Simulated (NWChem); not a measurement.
|  | SMILES | formula | geometry optimised at |
|---|---|---|---|
| A | [NH2][Pb][OH] | PbNH3O, singlet | PBE0/def2-SVP |
| B | [Cl][Cd][I] | CdICl | PBE0/def2-SVP |
| C | [Cl][CdH] | CdHCl | PBE0/def2-SVP |
| D | BN | BNH4 | B3LYP/6-31G* (spherical d) |

Problem. Rank by lowest singlet excitation energy, lowest first, as NWChem gives it at PBE/def2-SVPD, TDA; def2 core potentials past Kr. Flexible species stand in one conformer each, which need not be the lowest.

Solution. B (3.80 eV), A (4.24 eV), C (5.61 eV), D (6.94 eV)
